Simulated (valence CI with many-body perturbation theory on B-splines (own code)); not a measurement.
E1 transitions of Cf91+

Computed by configuration interaction combined with many-body perturbation theory (CI+MBPT): five valence electrons over a frozen Dirac-Fock core [He], radial functions for each j: 11 s, 11 p, 10 d, 8 f, 5 g, 2 h, with the one-electron correlation potential Σ1 (screened to all orders), the two-electron term Σ2, the three-electron term Σ3, Breit, model QED; selected single and double excitations, second order for the rest, scaled by the run's own slope (own B-spline code, finite nucleus).

The last digits are not significant, and no measured levels were compared; by estimate large intervals hold to a few tenths of a per cent, small ones and those within an open d or f shell to about a per cent. Among the levels kept, up to 7700 cm⁻¹ of a level comes from second order outside the variational space, and about a tenth of that is noise between levels of different J, which matters for small intervals.

Lines 101 to 150 of 600 in falling wavelength, among levels below 27896 eV, chosen from the strongest by gf and those to the six lowest levels. Wavelengths and rates use the calculated energies. Electric multipoles are in the length gauge, E1 and E2 with the static RPA response of the core. Weak lines are less certain than strong ones. Lines between different terms over intervals too small for the method are left out, as are lines whose strength nearly cancels. The highest levels of a list are the least certain.

Levels are named by their leading jj configuration (3d3/2^4 stands for four electrons in 3d with j = 3/2), which in mixed levels can hold well under half, so a name can repeat and another be missing. Letters in brackets count levels of one name in rising energy.

```csv
λ vac (nm),Upper,Lower,A (s⁻¹),S (a.u.) with core polarisation,S without
0.8875,(2s^2 2p1/2^2 6f7/2) J=7/2,(2s^2 2p1/2^2 5g9/2) J=9/2,9.35e+11,2.58e-03,2.58e-03
0.8791,(2s^2 2p1/2^2 6h9/2) J=9/2,(2s^2 2p1/2^2 5g9/2) J=9/2,2.58e+12,8.66e-03,8.66e-03
0.8741,(2s^2 2p1/2^2 6h11/2) J=11/2,(2s^2 2p1/2^2 5g9/2) J=9/2,1.18e+14,4.66e-01,4.66e-01
0.8729,(2s^2 2p1/2^2 6g7/2) J=7/2,(2s^2 2p1/2^2 5f7/2) J=7/2,2.84e+12,7.46e-03,7.46e-03
0.8661,(2s^2 2p1/2^2 6h9/2) J=9/2,(2s^2 2p1/2^2 5g7/2) J=7/2,1.17e+14,3.74e-01,3.74e-01
0.8654,(2s^2 2p1/2^2 6g9/2) J=9/2,(2s^2 2p1/2^2 5f7/2) J=7/2,7.93e+13,2.54e-01,2.54e-01
0.8575,(2s^2 2p1/2^2 6f5/2) J=5/2,(2s^2 2p1/2^2 5d5/2) J=5/2,3.55e+12,6.62e-03,6.62e-03
0.8510,(2s^2 2p1/2^2 6g7/2) J=7/2,(2s^2 2p1/2^2 5f5/2) J=5/2,7.74e+13,1.88e-01,1.88e-01
0.8451,(2s^2 2p1/2^2 6f7/2) J=7/2,(2s^2 2p1/2^2 5d5/2) J=5/2,5.10e+13,1.22e-01,1.22e-01
0.8281,(2s^2 2p1/2^2 6d3/2) J=3/2,(2s^2 2p1/2^2 5p3/2) J=3/2,5.70e+12,6.39e-03,6.39e-03
0.8110,(2s^2 2p1/2^2 6f5/2) J=5/2,(2s^2 2p1/2^2 5d3/2) J=3/2,4.67e+13,7.38e-02,7.38e-02
0.8025,(2s^2 2p1/2^2 6d5/2) J=5/2,(2s^2 2p1/2^2 5p3/2) J=3/2,2.87e+13,4.39e-02,4.39e-02
0.7703,(2s^2 2p1/2^2 6s) J=1/2,(2s^2 2p1/2^2 5p1/2) J=1/2,9.06e+12,4.09e-03,4.09e-03
0.7471,(2s 2p1/2^2 2p3/2 3p3/2) J=1/2 [a],(2s 2p1/2^2 2p3/2 3s) J=3/2 [b],2.55e+12,1.05e-03,1.05e-03
0.7465,(2s 2p1/2^2 2p3/2 3p3/2) J=5/2 [a],(2s 2p1/2^2 2p3/2 3s) J=3/2 [b],1.75e+12,2.15e-03,2.15e-03
0.7461,(2s^2 2p1/2^2 6p1/2) J=1/2,(2s^2 2p1/2^2 5s) J=1/2,2.15e+13,8.80e-03,8.80e-03
0.7345,(2s^2 2p1/2^2 4f5/2) J=5/2,(2s 2p1/2^2 2p3/2 3p1/2) J=3/2 [b],3.32e+12,3.90e-03,3.90e-03
0.7331,(2s^2 2p1/2 2p3/2 3d3/2) J=5/2 [b],(2s^2 2p1/2 2p3/2 3p1/2) J=3/2 [b],1.11e+13,1.30e-02,1.30e-02
0.7304,(2s^2 2p1/2 2p3/2 3d3/2) J=3/2 [b],(2s^2 2p1/2 2p3/2 3p1/2) J=3/2 [b],1.11e+13,8.55e-03,8.55e-03
0.7236,(2s^2 2p1/2 2p3/2 3d3/2) J=1/2 [b],(2s^2 2p1/2 2p3/2 3p1/2) J=3/2 [b],1.33e+13,4.97e-03,4.97e-03
0.7157,(2s 2p1/2^2 2p3/2 3d3/2) J=5/2 [a],(2s 2p1/2^2 2p3/2 3p1/2) J=3/2 [a],9.04e+12,9.82e-03,9.82e-03
0.7145,(2s 2p1/2^2 2p3/2 3d3/2) J=5/2 [a],(2s 2p1/2^2 2p3/2 3p1/2) J=5/2,1.04e+13,1.12e-02,1.12e-02
0.7145,(2s 2p1/2^2 2p3/2 3p3/2) J=3/2 [a],(2s 2p1/2^2 2p3/2 3s) J=3/2 [a],1.46e+13,1.05e-02,1.05e-02
0.7139,(2s^2 2p1/2 2p3/2 3d3/2) J=5/2 [a],(2s^2 2p1/2 2p3/2 3p1/2) J=5/2,4.43e+12,4.77e-03,4.77e-03
0.7136,(2s 2p1/2^2 2p3/2 3d3/2) J=3/2 [b],(2s 2p1/2^2 2p3/2 3p1/2) J=3/2 [b],8.45e+12,6.06e-03,6.06e-03
0.7132,(2s 2p1/2^2 2p3/2 3d3/2) J=3/2 [b],(2s 2p1/2^2 2p3/2 3p1/2) J=1/2,1.07e+13,7.70e-03,7.70e-03
0.7124,(2s^2 2p1/2^2 3d3/2) J=3/2,(2s^2 2p1/2^2 3p1/2) J=1/2,1.95e+13,1.39e-02,1.39e-02
0.7117,(2s 2p1/2^2 2p3/2 3d3/2) J=3/2 [a],(2s 2p1/2^2 2p3/2 3p1/2) J=3/2 [a],1.57e+13,1.12e-02,1.12e-02
0.7105,(2s 2p1/2^2 2p3/2 3d3/2) J=3/2 [a],(2s 2p1/2^2 2p3/2 3p1/2) J=5/2,4.11e+12,2.91e-03,2.91e-03
0.7104,(2s 2p1/2^2 2p3/2 3d3/2) J=7/2,(2s 2p1/2^2 2p3/2 3p1/2) J=5/2,1.95e+13,2.77e-02,2.77e-02
0.7103,(2s^2 2p1/2 2p3/2 3p3/2) J=1/2 [a],(2s^2 2p1/2 2p3/2 3s) J=3/2 [b],6.54e+12,2.31e-03,2.31e-03
0.7100,(2s^2 2p1/2 2p3/2 3d3/2) J=5/2 [a],(2s^2 2p1/2 2p3/2 3p1/2) J=3/2 [a],1.51e+13,1.60e-02,1.60e-02
0.7093,(2s^2 2p1/2 2p3/2 3d3/2) J=3/2 [a],(2s^2 2p1/2 2p3/2 3p1/2) J=3/2 [a],7.36e+12,5.19e-03,5.19e-03
0.7085,(2s^2 2p1/2 2p3/2 3p3/2) J=3/2 [a],(2s^2 2p1/2 2p3/2 3s) J=3/2 [b],1.54e+13,1.08e-02,1.08e-02
0.7075,(2s^2 2p1/2 2p3/2 3d3/2) J=7/2,(2s^2 2p1/2 2p3/2 3p1/2) J=5/2,1.98e+13,2.77e-02,2.77e-02
0.7074,(2s^2 2p1/2 2p3/2 3p3/2) J=5/2 [a],(2s^2 2p1/2 2p3/2 3s) J=5/2,1.07e+12,1.12e-03,1.12e-03
0.7074,(2s^2 2p1/2 2p3/2 3d3/2) J=3/2 [a],(2s^2 2p1/2 2p3/2 3p1/2) J=1/2,1.10e+13,7.66e-03,7.66e-03
0.7074,(2s 2p1/2^2 2p3/2 3d3/2) J=1/2 [a],(2s 2p1/2^2 2p3/2 3p1/2) J=3/2 [a],2.03e+13,7.09e-03,7.09e-03
0.7073,(2s^2 2p1/2 2p3/2 3d5/2) J=3/2 [a],(2s 2p1/2^2 2p3/2 3s) J=3/2 [a],6.57e+12,4.59e-03,4.59e-03
0.7071,(2s 2p1/2^2 2p3/2 3p3/2) J=5/2 [b],(2s 2p1/2^2 2p3/2 3s) J=3/2 [b],2.52e+13,2.64e-02,2.64e-02
0.7070,(2s 2p1/2^2 2p3/2 3d3/2) J=5/2 [b],(2s 2p1/2^2 2p3/2 3p1/2) J=3/2 [b],1.64e+13,1.72e-02,1.72e-02
0.7063,(2s 2p1/2^2 2p3/2 3p3/2) J=7/2,(2s 2p1/2^2 2p3/2 3s) J=5/2,1.53e+13,2.13e-02,2.13e-02
0.7056,(2s^2 2p1/2 2p3/2 3d5/2) J=5/2 [b],(2s 2p1/2^2 2p3/2 3s) J=3/2 [a],6.43e+12,6.69e-03,6.69e-03
0.7056,(2s 2p1/2^2 2p3/2 3d3/2) J=1/2 [b],(2s 2p1/2^2 2p3/2 3p1/2) J=1/2,1.77e+13,6.13e-03,6.13e-03
0.7050,(2s^2 2p1/2 2p3/2 3p3/2) J=1/2 [a],(2s^2 2p1/2 2p3/2 3s) J=1/2,1.80e+13,6.22e-03,6.23e-03
0.7038,(2s^2 2p1/2 2p3/2 3p3/2) J=3/2 [a],(2s^2 2p1/2 2p3/2 3s) J=5/2,3.41e+12,2.34e-03,2.34e-03
0.7032,(2s^2 2p1/2 2p3/2 3p3/2) J=3/2 [a],(2s^2 2p1/2 2p3/2 3s) J=1/2,6.73e+12,4.62e-03,4.62e-03
0.7026,(2s^2 2p1/2 2p3/2 3p3/2) J=7/2,(2s^2 2p1/2 2p3/2 3s) J=5/2,2.88e+13,3.95e-02,3.95e-02
0.7025,(2s^2 2p1/2 2p3/2 3d3/2) J=1/2 [a],(2s^2 2p1/2 2p3/2 3p1/2) J=1/2,1.79e+13,6.14e-03,6.14e-03
0.7010,(2s^2 2p1/2 2p3/2 3p3/2) J=5/2 [a],(2s^2 2p1/2 2p3/2 3s) J=3/2 [a],2.83e+13,2.89e-02,2.89e-02
```

Timing: the calculation behind this took 2.4 min on one thread of Arm Neoverse V1. The host was shared with other jobs, which can slow a run.
